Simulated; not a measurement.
Results of a calculation; reference values are marked as such.
Lr XXVII, configuration [Xe] 4f14 5d9 (the NIST ground configuration).

Level of theory: scalar-relativistic Kohn-Sham, SCAN, spin-polarised, spherical densities, finite nucleus; open shells are filled with parallel spins first (spin-orbit coupling, left out, can overturn this in heavy ions); meta-GGA in the generalised Kohn-Sham scheme; Fermi nuclear charge, rms radius 5.95 fm (estimated from 0.836 A^(1/3) + 0.57 fm) (a radial shooting solver on a logarithmic mesh with Libxc functionals).

Energy parts (hartree):
total: -37244.5404
kinetic: 46362.5328
electron-nucleus: -94644.9463
Hartree: 11592.8628
exchange-correlation: -554.9896

Orbitals (lengths in bohr, moments of r in powers of bohr; <r^-3> diverges for s and p1/2; r(max) is where P^2 peaks):
\begin{tabular}{lrrrrrr}
orbital & occ. & eigenvalue (hartree) & <r^4> & <r> & <r^-3> & r(max) \\ \hline
1s up & 1 & -5681.038 & 1.045e-07 & 0.01142 & - & 0.006490 \\
1s down & 1 & -5681.037 & 1.045e-07 & 0.01142 & - & 0.006490 \\
2s up & 1 & -1133.474 & 0.00001343 & 0.04788 & - & 0.04013 \\
2s down & 1 & -1133.465 & 0.00001343 & 0.04788 & - & 0.04013 \\
2p up & 3 & -902.8359 & 0.00001404 & 0.04633 & 78170 & 0.03565 \\
2p down & 3 & -902.8260 & 0.00001404 & 0.04633 & 78170 & 0.03565 \\
3s up & 1 & -315.4887 & 0.0004717 & 0.1240 & - & 0.1146 \\
3s down & 1 & -315.4836 & 0.0004716 & 0.1240 & - & 0.1146 \\
3p up & 3 & -252.8478 & 0.0006242 & 0.1310 & 19880 & 0.1204 \\
3p down & 3 & -252.8414 & 0.0006241 & 0.1310 & 19880 & 0.1204 \\
3d up & 5 & -207.7190 & 0.0004927 & 0.1201 & 1955 & 0.09925 \\
3d down & 5 & -207.7089 & 0.0004926 & 0.1201 & 1955 & 0.09926 \\
4s up & 1 & -103.7027 & 0.008920 & 0.2649 & - & 0.2539 \\
4s down & 1 & -103.6862 & 0.008920 & 0.2650 & - & 0.2539 \\
4p up & 3 & -83.20142 & 0.01319 & 0.2901 & 5599 & 0.2767 \\
4p down & 3 & -83.18820 & 0.01318 & 0.2901 & 5597 & 0.2767 \\
4d up & 5 & -65.86956 & 0.01597 & 0.2991 & 515.8 & 0.2789 \\
4d down & 5 & -65.85365 & 0.01596 & 0.2991 & 515.8 & 0.2789 \\
4f up & 7 & -48.84547 & 0.01517 & 0.2863 & 120.6 & 0.2370 \\
4f down & 7 & -48.82835 & 0.01514 & 0.2862 & 120.6 & 0.2370 \\
5s up & 1 & -42.11823 & 0.1261 & 0.5221 & - & 0.5083 \\
5s down & 1 & -42.05070 & 0.1259 & 0.5218 & - & 0.5080 \\
5p up & 3 & -35.11328 & 0.1945 & 0.5807 & 1638 & 0.5656 \\
5p down & 3 & -35.03849 & 0.1945 & 0.5805 & 1640 & 0.5654 \\
5d up & 5 & -28.53342 & 0.2849 & 0.6340 & 143.8 & 0.6130 \\
5d down & 4 & -28.45913 & 0.2853 & 0.6340 & 143.8 & 0.6127 \\
\end{tabular}

The highest occupied level is 5d down at -774.41 eV. The spin density at the nucleus is -33.79 e/bohr^3 (1s -3.02, 2s -4.36, 3s 1.34, 4s 29.53, 5s -57.28). The density falls to 0.001 e/bohr^3 at r = 1.53 bohr. Spin moment in Bohr magnetons: 1. For comparison, the ionisation energy in NIST's Atomic Spectra Database is 779 eV (theoretical). In exact Kohn-Sham theory the highest level is minus the ionisation energy, but local and semilocal functionals leave it too shallow, through self-interaction and a potential that decays too fast; potentials with the right tail come closer. The electron density at the nucleus is 1.781e+07 e/bohr^3 (large components only). Summed over all electrons, <r^2> = 10.36 bohr^2, which gives a Langevin (diamagnetic) susceptibility term of -8.21 x 10^-6 cm^3/mol.

The run behind this took 0.27 s of wall time on one thread (processor not recorded).
